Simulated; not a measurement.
Several starts with the same atoms were relaxed. Al2H2O3. Multiplicity 1 throughout.

The numbers are results of B3LYP (VWN5)/def2-TZVP, restricted, not measurements.

```
                    start                                                                                                                first stationary point  final structure  point group  ΔE (kcal/mol)
-  ----------------------  ------------------------------------------------------------------------------------------------------------------------------------  ---------------  -----------  -------------
A  [O]=[Al][Al]([OH])[OH]                                                                                                                               minimum       same bonds          C2v           71.6
B    [O]=[Al][O][AlH][OH]                                                                                                                               minimum       same bonds           Cs           45.3
C   [OH][Al]1[O][AlH][O]1  first-order saddle (Cs; mode on H; against the end: sorted bond angles differing by up to 10°; H–O–Al–O torsions 93° against 0/180°)       same bonds           Cs            0.0
```

A symmetric start tends to keep its symmetry and may stop on a saddle point; such points were followed down their imaginary modes. ΔE is the electronic energy of the final structure above the lowest one found. Bonds are judged by distance (1.2 times the sum of covalent radii, 1.32 for bridging hydrogen, 1.5 where pieces are held stiffly; atoms across a flat four-ring of two O, N, S or halogen bridges, and doubly bridged s-block atoms, are not joined). These are local relaxations, not a global search. Each isomer stands in the conformation that its start led to.
